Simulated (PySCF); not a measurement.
Intended: isobutane (C4H10), singlet, at a GFN2-xTB geometry, MP2/STO-3G (PySCF).

Here is a job for PySCF.
```python
from pyscf import gto, scf, mp

mol = gto.M(
    atom='''
C    -0.001952   -0.000610    0.384811
H    -0.007510   -0.002348    1.480948
C    -0.001231    1.447905   -0.097154
H     0.004244    1.484092   -1.184729
H    -0.885739    1.971545    0.258862
H     0.878370    1.973646    0.267812
C     1.255143   -0.722223   -0.094223
H     1.290525   -0.737695   -1.181728
H     2.148630   -0.220467    0.270776
H     1.268406   -1.749298    0.263888
C    -1.252399   -0.725209   -0.106944
H    -1.276709   -0.740752   -1.194752
H    -1.266850   -1.752316    0.251026
H    -2.150735   -0.225585    0.248964
''',
    basis='stoo-3g',
    charge=0,
    spin=0,
    verbose=4,
)

mf = scf.RHF(mol)
mf.kernel()

pt = mp.MP2(mf)
pt.kernel()
print('E(MP2) = %.10f' % pt.e_tot)
```

The log (banner, timings and long lists left out):

```
Traceback (most recent call last):
  File "site-packages/pyscf/gto/basis/__init__.py", line 695, in load
  File "site-packages/basis_set_exchange/api.py", line 213, in get_basis
  File "site-packages/basis_set_exchange/api.py", line 84, in _get_basis_metadata
KeyError: 'Basis set stoo-3g does not exist'

During handling of the above exception, another exception occurred:

Traceback (most recent call last):
  File "input.py", line 3, in <module>
  File "site-packages/pyscf/gto/mole.py", line 119, in M
  File "site-packages/pyscf/gto/mole.py", line 2563, in build
  File "site-packages/pyscf/gto/mole.py", line 458, in format_basis
  File "site-packages/pyscf/gto/mole.py", line 493, in converter
  File "site-packages/pyscf/gto/mole.py", line 486, in load
  File "site-packages/pyscf/gto/basis/__init__.py", line 698, in load
pyscf.lib.exceptions.BasisNotFoundError: stoo-3g
```

### Question
What went wrong, and how is it mended?

### Answer
The basis name is misspelt as stoo-3g. The program stops before any SCF cycle: `pyscf.lib.exceptions.BasisNotFoundError: stoo-3g`. Mend: type STO-3G.
```diff
 ''',
-    basis='stoo-3g',
+    basis='sto-3g',
     charge=0,
```
The mended run converges to -155.67558 Eh.
